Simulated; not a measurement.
`C#C[O][SnH2][NH2]` + `C[SiH3]` → `[NH2][SnH2][CH2][SiH3]` + `C#CO`  (formal exchange of groups at the Sn–O bond)

Computed with an electronic-structure code on PBE0-D4/def2-TZVP structures; ΔE is electronic, products minus reactants. CCSD(T)/CBS is the MP2 limit (def2-TZVPP, def2-QZVPP) plus CCSD(T) − MP2 in def2-TZVPP, frozen cores. This one scheme is used for every species. DFT in def2-TZVPP. B3LYP here is the variant with VWN-RPA as its local correlation; programs differ in this. Elements past krypton have def2 core potentials. For Sn outer-core shells are correlated without core-valence functions, which leaves a few kJ/mol of doubt a bond. Each species was taken in one conformer, which may not be the lowest.

```json
{"level": "PBE-D4", "ΔE (kJ/mol)": "74.4", "difference from CCSD(T)/CBS": "2.7"}
{"level": "r2SCAN-D4", "ΔE (kJ/mol)": "82.1", "difference from CCSD(T)/CBS": "10.4"}
{"level": "PBE0-D4", "ΔE (kJ/mol)": "71.0", "difference from CCSD(T)/CBS": "-0.7"}
{"level": "B3LYP-D4", "ΔE (kJ/mol)": "80.8", "difference from CCSD(T)/CBS": "9.1"}
{"level": "ωB97M-V", "ΔE (kJ/mol)": "73.4", "difference from CCSD(T)/CBS": "1.7"}
{"level": "r2SCAN", "ΔE (kJ/mol)": "82.9", "difference from CCSD(T)/CBS": "11.2"}
{"level": "PBE0", "ΔE (kJ/mol)": "73.8", "difference from CCSD(T)/CBS": "2.1"}
{"level": "HF/def2-TZVPP", "ΔE (kJ/mol)": "88.4", "difference from CCSD(T)/CBS": "16.7"}
{"level": "MP2/def2-TZVPP", "ΔE (kJ/mol)": "71.2", "difference from CCSD(T)/CBS": "-0.5"}
{"level": "CCSD/def2-TZVPP", "ΔE (kJ/mol)": "70.7", "difference from CCSD(T)/CBS": "-1.0"}
{"level": "CCSD(T)/def2-TZVPP", "ΔE (kJ/mol)": "70.4", "difference from CCSD(T)/CBS": "-1.3"}
{"level": "HF/def2-QZVPP", "ΔE (kJ/mol)": "90.2", "difference from CCSD(T)/CBS": "18.5"}
{"level": "SCS-MP2/def2-QZVPP", "ΔE (kJ/mol)": "76.4", "difference from CCSD(T)/CBS": "4.7"}
{"level": "HF/CBS(def2)", "ΔE (kJ/mol)": "90.4", "difference from CCSD(T)/CBS": "18.7"}
{"level": "MP2/CBS(def2)", "ΔE (kJ/mol)": "72.6", "difference from CCSD(T)/CBS": "0.9"}
{"level": "CCSD/CBS(def2)", "ΔE (kJ/mol)": "72.1", "difference from CCSD(T)/CBS": "0.4"}
{"level": "CCSD(T)/CBS", "ΔE (kJ/mol)": "71.7", "difference from CCSD(T)/CBS": "0"}
```

Largest T1 diagnostic among the species: 0.014.

In def2-TZVPP, CCSD(T) changes the Hartree–Fock value by −18.0 kJ/mol (the triples alone add −0.3 kJ/mol) and MP2 changes it by −17.2 kJ/mol. The D4 term adds −5.0 kJ/mol with B3LYP and −2.8 kJ/mol with PBE0; it sums over pairs of atoms, weighted by their polarisabilities, and B3LYP, whose exchange is more repulsive, gets the larger term. From PBE to PBE0 (25 % exact exchange), in def2-TZVPP and without D4, ΔE moves by −3.7 kJ/mol.

CCSD(T)/CBS has its own doubt, a few kJ/mol and more with outer-core shells, so smaller differences from it don't rank the levels.

Wall times of runs on species here (5 to 13 atoms): PBE-D4/def2-TZVPP single point (4 runs), 0.5 to 3.3 s each; PBE0-D4/def2-TZVPP single point (4 runs), 0.45 to 4.2 s each; r2SCAN-D4/def2-TZVPP single point (4 runs), 1 to 7 s each; PBE0-D4/def2-TZVP vibrational analysis (2 runs), 10 to 18 s each; CCSD(T)/def2-QZVPP single point, 33 s; CCSD(T)/def2-TZVPP single point (4 runs), 2.7 s to 6 min each. They ran on 4 threads of Arm Neoverse V1 or Arm Neoverse V2. The hosts were shared, so the times are rough. The program was a development build.
